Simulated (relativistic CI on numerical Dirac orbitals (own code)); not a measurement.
**Slater and spin-orbit integrals, Rn LXXX**

These numbers are calculated, not measured: Dirac-Coulomb-Breit CI, orbitals from a KLI potential per configuration, QED by a radiative potential, unscaled Slater integrals (own radial code, finite nucleus).

Slater integrals F^k, G^k are unscaled and averaged over j, outside the closed core 1s2; ζ comes from projecting the Hamiltonian with its Breit term on Σ l·s of the shell.

- 2s2.2p3: F^2(2p,2p) = 1.6755e+06, ζ(2p) = 1.5517e+07 cm⁻¹; <r>(2p) = 0.0553, <r^2>(2p) = 0.003758 (bohr units).
- 2s.2p4: F^2(2p,2p) = 1.6744e+06, G^1(2s,2p) = 1.8408e+06, ζ(2p) = 1.5495e+07 cm⁻¹; <r>(2s) = 0.06088, <r^2>(2s) = 0.004442, <r>(2p) = 0.05533, <r^2>(2p) = 0.003763 (bohr units).
- 2p5: ζ(2p) = 1.5473e+07 cm⁻¹; <r>(2p) = 0.05539, <r^2>(2p) = 0.003771 (bohr units).

Averages of the first 10 configurations, taken without configuration mixing, which lowers the lowest level and can move excited configurations by several eV; other configurations of the list can lie among them:

| Configuration | Parity | States | Average energy above the lowest level (eV) |
| --- | --- | --- | --- |
| 2s2.2p3 | odd | 20 | 2873.9 |
| 2s.2p4 | even | 30 | 5267.5 |
| 2p5 | odd | 6 | 7737.2 |
| 2s2.2p2.3s | even | 30 | 15717.4 |
| 2p4.3s | even | 30 | 20501.3 |
| 2s2.2p2.3p | odd | 90 | 16421.3 |
| 2p4.3p | odd | 90 | 21189.2 |
| 2s2.2p2.3d | even | 150 | 16944.1 |
| 2p4.3d | even | 150 | 21712.5 |
| 2s.2p3.3s | odd | 80 | 18071.1 |

Cost: the run behind this took 1.1 s on one thread (processor not recorded).
